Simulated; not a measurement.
Results of a calculation; reference values are marked as such.
The carbon ion C3+, 3 electrons, occupied as [He] 2s0.5 3d0.5 (fractional occupations, a model configuration).

Code: a radial shooting solver on a logarithmic mesh with Libxc functionals. Model: Dirac Kohn-Sham, PBE, spin-unpolarised, spherical densities, point nucleus; open shells fill j = l - 1/2 first.

Energy parts (eV):
total: -924.681
kinetic: 924.029
electron-nucleus: -1982.376
Hartree: 236.174
exchange-correlation: -102.508

Orbitals (lengths in bohr, moments of r in powers of bohr; <r^-3> diverges for s and p1/2; r(max) is where P^2 peaks):
orbital,occ.,eigenvalue (eV),r(max),<r>,<r^2>,<r^-3>
1s1/2,2,-338.8692,0.1735,0.2688,0.09766,-
2s1/2,0.5,-59.0477,1.067,1.263,1.872,-
2p1/2,0,-51.4596,0.9171,1.165,1.650,-
2p3/2,0,-51.4386,0.9176,1.166,1.651,3.810
3s1/2,0,-22.1953,2.939,3.114,11.02,-
3d3/2,0.5,-18.9163,2.342,2.749,8.687,0.1453
3d5/2,0,-18.9153,2.342,2.750,8.688,0.1452
4f5/2,0,-9.5183,4.367,4.900,26.72,0.01874
4f7/2,0,-9.5182,4.367,4.900,26.73,0.01874

The highest occupied level is 3d3/2 at -18.916 eV. The configuration is held as typed, so some empty levels lie below it. Summed over all electrons, <r^2> = 5.475 bohr^2, which gives a Langevin (diamagnetic) susceptibility term of -4.34 x 10^-6 cm^3/mol.

The calculation behind this needed 0.05 s of wall time on one thread (processor not recorded).
